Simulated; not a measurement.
Energy difference R1 + R2 → P1 + P2, each structure at its B3LYP-D3(BJ)/def2-TZVP stationary point, reached from a drawn start (curvature not checked).
R1: F5S (SMILES F[S](F)(F)(F)F), charge 0, multiplicity 2.
R2: O atom, charge 0, multiplicity 3.
P1: F4OS (SMILES O=S(F)(F)(F)F), charge 0, multiplicity 1.
P2: F atom, charge 0, multiplicity 2.

P less R. No zero-point or thermal terms; singlets are restricted closed shells; open shells are unrestricted; no spin–orbit coupling.

Correlated levels freeze the cores.

Run with an electronic-structure code (Gaussian orbitals). All values are computed, each at the level named.

Total energies in hartree:

```
structure  PBE/def2-TZVPP  CCSD(T)/cc-pV(T+d)Z
---------  --------------  -------------------
R1            -896.937625          -896.308308
R2             -75.009672           -74.973962
P1            -872.350490          -871.740326
P2             -99.669123           -99.620360
```

Work out the reaction energy at each level in kcal/mol (1 hartree = 627.50947 kcal/mol), and say how far PBE/def2-TZVPP lies from CCSD(T)/cc-pV(T+d)Z.


- PBE/def2-TZVPP: (-872.350490) + (-99.669123) − (-896.937625) − (-75.009672) = -0.072316 hartree = -45.38 kcal/mol
- CCSD(T)/cc-pV(T+d)Z: (-871.740326) + (-99.620360) − (-896.308308) − (-74.973962) = -0.078416 hartree = -49.21 kcal/mol
PBE/def2-TZVPP less CCSD(T)/cc-pV(T+d)Z: 3.83 kcal/mol. CCSD(T)/cc-pV(T+d)Z is the level counted from, the highest shown, and no exact or measured value.

The program is a first-principles code.
